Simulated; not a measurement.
Gas-phase electronic energies from the program, PBE0-D4/def2-TZVP geometries. CCSD(T)/CBS is the MP2 limit (def2-TZVPP, def2-QZVPP) plus CCSD(T) − MP2 in def2-TZVPP, frozen cores. This one scheme is used for every species. def2 core potentials past Kr. For W outer-core shells are correlated without core-valence functions, which leaves a few kJ/mol of doubt a bond. Each species was taken in one conformer, which may not be the lowest.

Consider the ligand exchange at a W–Cl bond: `[CH3][W](=[O])(=[S])[Cl]` + NH₃ → `[CH3][W]([NH2])(=[O])=[S]` + HCl.

```json
{"species": "`[CH3][W](=[O])(=[S])[Cl]`", "CCSD(T)/CBS(def2) energy (Eh)": "-1039.69635"}
{"species": "NH₃", "CCSD(T)/CBS(def2) energy (Eh)": "-56.50880"}
{"species": "`[CH3][W]([NH2])(=[O])=[S]`", "CCSD(T)/CBS(def2) energy (Eh)": "-635.80701"}
{"species": "HCl", "CCSD(T)/CBS(def2) energy (Eh)": "-460.38127"}
```

Work out ΔE.

ΔE = (-635.80701) + (-460.38127) − (-1039.69635) − (-56.50880) = 0.01687 Eh = +0.46 eV.

Largest T1 diagnostic among the species: 0.023, so the coupled-cluster value is less sure than usual.

At CCSD(T), def2-SVP lies −0.07 eV from the extrapolated value and def2-TZVPP −0.03 eV. Leaving LDA and LC-ωPBE aside and taking each functional with its dispersion term where it has one, the values, not all of them listed here, spread over 0.14 eV, from CAM-B3LYP-D4 to B97M-V. LDA lies −0.08 eV from PBE without D4.

Wall-clock times of runs on species here (2 to 10 atoms): PBE0-D4/def2-TZVPP single point (4 runs), 0.2 to 4.1 s each; LC-wPBE/def2-TZVPP single point (3 runs), 0.75 to 3.4 s each; PBE0-D4/def2-TZVP relaxation (4 runs), 0.65 to 52 s each; CCSD(T)/def2-TZVPP single point (4 runs), 0.25 s to 4.9 min each. They ran on 2 to 4 threads of AMD EPYC 7R13 or Arm Neoverse V2 (where recorded). Some hosts were shared, so the times are rough. The program was a development build.
